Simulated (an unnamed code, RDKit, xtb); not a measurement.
Molecule: SnO3, net charge 0, singlet state. SMILES: [O]=[Sn]1[O][O]1

Atoms: Sn1, O2, O3, O4. Bonds: Sn1-O2, Sn1-O3, Sn1-O4, O3-O4.

Optimised bond lengths (Å) and angles (degrees) at several levels: GFN-FF with xtb; UFF with RDKit; B3LYP-D3(BJ)/def2-TZVP with the unnamed code.

```tsv
coordinate	GFN-FF	UFF	B3LYP-D3(BJ)/def2-TZVP
Sn1-O2	1.850	1.771	1.821
Sn1-O3	1.974	1.984	1.957
O2-Sn1-O3	156.6	147.3	155.7
O3-Sn1-O4	46.9	38.6	48.6
```
